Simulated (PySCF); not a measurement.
Someone meant to run CASSCF(2,4)/6-31G run with PySCF on CH4AlClO (SMILES [CH3][Al]([OH])[Cl]), singlet, at a GFN2-xTB geometry (such geometries of metal compounds can be far from the true shape).

PySCF was given this input:
```python
from pyscf import gto, scf, mcscf
import numpy

mol = gto.Mole()
mol.atom = '''
    Al   -0.35099601    0.00279263    0.06417165
    Cl    1.60447754    0.16047665   -0.49298651
    C    -0.94676227   -1.18412398    1.54635733
    H    -1.66719795   -1.92115986    1.19048624
    H    -1.44904223   -0.61174630    2.32673694
    H    -0.11628788   -1.72024355    2.00473285
    O    -1.46147285    0.89811040   -0.75438394
    H    -2.10828559    1.40860301   -1.21848930
'''
mol.basis = '6-31g'
mol.verbose = 4
mol.build()

mf = scf.RHF(mol)
mf.kernel()
mc = mcscf.CASSCF(mf, 4, 2)
mc.fix_spin_(ss=0.0)
mc.max_cycle_macro = 1
mc.kernel()
occ = numpy.linalg.eigvalsh(mc.fcisolver.make_rdm1(mc.ci, mc.ncas, mc.nelecas))[::-1]
ss = mc.fcisolver.spin_square(mc.ci, mc.ncas, mc.nelecas)[0]
print('natural occupations', occ.round(4), ' <S^2>', round(ss, 4))
```

It wrote (shortened):

```
******** <class 'pyscf.mcscf.mc1step.CASSCF'> ********
CAS (1e+1e, 4o), ncore = 23, nvir = 25
max_cycle_macro = 1
max_cycle_micro = 4
conv_tol = 1e-07
conv_tol_grad = None
orbital rotation max_stepsize = 0.02
orbital rotation threshold for CI restart = 0.01
augmented hessian ah_max_cycle = 30
augmented hessian ah_conv_tol = 1e-12
augmented hessian ah_linear dependence = 1e-14
augmented hessian ah_level shift = 1e-08
augmented hessian ah_start_tol = 2.5
augmented hessian ah_start_cycle = 3
augmented hessian ah_grad_trust_region = 3
kf_trust_region = 3
kf_interval = 4
ci_response_space = 4
ci_grad_trust_region = 3
with_dep4 0
natorb = False
canonicalization = True
sorting_mo_energy = False
ao2mo_level = 2
internal_rotation = False
******** <class 'pyscf.fci.addons.SpinPenaltyFCISolver'> ********
max. cycles = 50
conv_tol = 1e-08
davidson only = True
linear dependence = 1e-12
level shift = 0.001
max iter space = 12
nroots = 1
pspace_size = 400
spin = None
CASCI E = -816.499774565978  S^2 = 0.0000000
Set conv_tol_grad to 0.000316228
macro iter   1 ( 21 JK    4 micro), CASSCF E = -816.504269542346  dE = -4.49497637e-03  S^2 = 0.0000000
               |grad[o]|=0.00257  |grad[c]|=0.014  |ddm|=0.0262  |maxRot[o]|= 0.25
1-step CASSCF not converged,   1 macro ( 21 JK   4 micro) steps
CASSCF canonicalization
Density matrix diagonal elements [1.98793892e+00 7.65574681e-05 1.16230149e-02 3.61503349e-04]
CASSCF energy = -816.504269542346
CASCI E = -816.504269542346  E(CI) = -1.33829661265634  S^2 = 0.0000000
natural occupations [1.9881e+00 1.1900e-02 1.0000e-04 0.0000e+00]  <S^2> 0.0
```

Question: Diagnose this run.

Answer: max_cycle_macro is too small. The run doesn't converge: `1-step CASSCF not converged,   1 macro ( 21 JK   4 micro) steps`. Mend: leave the default.
```diff
 mc.fix_spin_(ss=0.0)
-mc.max_cycle_macro = 1
 mc.kernel()
```
The mended run converges to -816.51443 Eh.
